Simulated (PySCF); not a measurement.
Isomers of C6H8F2O, one GFN2-xTB conformer each. Single-point energies are computed at PBE0/pcSseg-1 (PySCF, gas phase, no added dispersion term), electronic only.

Question: Rank them by PBE0/pcSseg-1 energy, lowest first (kcal/mol).
A. `[CH3:1][C:2]1([CH3:3])[CH2:4][C@@:5]1([F:6])[C:7](=[O:8])[F:9]` with C4–C5–C7–O8 27°
B. `[CH3:1]/[C:2](=[CH:3]/[CH:4]([F:5])[F:6])[CH2:7][CH:8]=[O:9]` with C2–C3–C4–F5 -156°, C1–C2–C7–C8 118°, C2–C7–C8–O9 4°
C. `[O:1]=[C:2]1[CH2:3][CH2:4][CH2:5][CH2:6][C:7]1([F:8])[F:9]` with O1–C2–C3–C4 116°, C2–C3–C4–C5 58°, C3–C4–C5–C6 -58°, C4–C5–C6–C7 57° (2,2-difluorocyclohexanone)

Answer: C (0.0), A (14.7), B (26.7).

As drawn, the highest has a C=C bond outside aromatic rings, which the lowest lacks. GFN2-xTB itself gives, in the same order: 0.0, 14.4, 29.6. Both levels put the same isomer lowest; measured from each level's own lowest isomer, the values differ by up to 2.9 kcal/mol (C/C(=C/C(F)F)CC=O: 29.6 against 26.7).

Q: Which frontier levels, dipoles and rotational constants go with these structures?

A: 
```tsv
SMILES	HOMO (eV, PBE0/pcSseg-1)	LUMO (eV)	dipole (D)	A, B, C (MHz)
O=C1CCCCC1(F)F	-7.60	-1.10	4.14	2208, 1701, 1265
CC1(C)C[C@@]1(F)C(=O)F	-8.39	-0.79	3.40	2435, 1410, 1099
C/C(=C/C(F)F)CC=O	-7.60	-0.84	3.57	2069, 1285, 967.8
```

Run times: 3 timed runs behind this (PBE0/pcSseg-1 NMR shielding; inputs of 17 atoms) took 26 to 73 s of wall time each, on one thread of Arm Neoverse N1 or Arm Neoverse V1 (where recorded). Some hosts were shared, so the times are rough.
